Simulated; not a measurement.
Results of a calculation; reference values are marked as such.
Sg2+, 104 electrons, occupied as [Rn] 5f14 7s2 6d(up 1, down 1) (spins set by hand, not the high-spin state).

Code: a radial shooting solver on a logarithmic mesh with Libxc functionals. Model: scalar-relativistic Kohn-Sham, LDA (Slater exchange, Perdew-Wang correlation), spin-polarised, spherical densities, finite nucleus; Fermi nuclear charge, rms radius 5.97 fm (estimated from 0.836 A^(1/3) + 0.57 fm).

Energy parts (hartree):
part                        energy
total                  -40434.3857
kinetic                 51202.7179
electron-nucleus      -105638.2214
Hartree                 14595.7593
exchange-correlation     -594.6414

Orbitals (lengths in bohr, moments of r in powers of bohr; <r^-3> diverges for s and p1/2; r(max) is where P^2 peaks):
| orbital | occ. | eigenvalue (hartree) | <r^-3> | r(max) |
|---|---|---|---|---|
| 1s | 2 | -6085.776 | - | 0.006082 |
| 2s | 2 | -1206.933 | - | 0.03816 |
| 2p | 6 | -941.4350 | 89150 | 0.03433 |
| 3s | 2 | -318.6998 | - | 0.1095 |
| 3p | 6 | -247.2120 | 22900 | 0.1162 |
| 3d | 10 | -198.4573 | 2178 | 0.09576 |
| 4s | 2 | -88.41868 | - | 0.2425 |
| 4p | 6 | -65.21891 | 6476 | 0.2668 |
| 4d | 10 | -46.65279 | 576.0 | 0.2693 |
| 4f | 14 | -28.61095 | 134.5 | 0.2281 |
| 5s | 2 | -22.02186 | - | 0.4872 |
| 5p | 6 | -14.41040 | 1771 | 0.5514 |
| 5d | 10 | -7.84380 | 135.2 | 0.6104 |
| 6s | 2 | -4.08269 | - | 0.9970 |
| 6p | 6 | -2.22093 | 300.8 | 1.214 |
| 5f | 14 | -1.83963 | 19.85 | 0.7037 |
| 7s | 2 | -0.84230 | - | 2.356 |
| 6d | 2 | -0.79809 | 11.87 | 1.664 |

The highest occupied level is 6d at -21.717 eV. The electron density at the nucleus is 2.33e+07 e/bohr^3 (large components only). The density falls to 0.001 e/bohr^3 at r = 4.17 bohr. Summed over all electrons, <r^2> = 62.82 bohr^2, which gives a Langevin (diamagnetic) susceptibility term of -49.8 x 10^-6 cm^3/mol.

Cost: the calculation behind this took 0.39 s of wall time on one thread (processor not recorded).
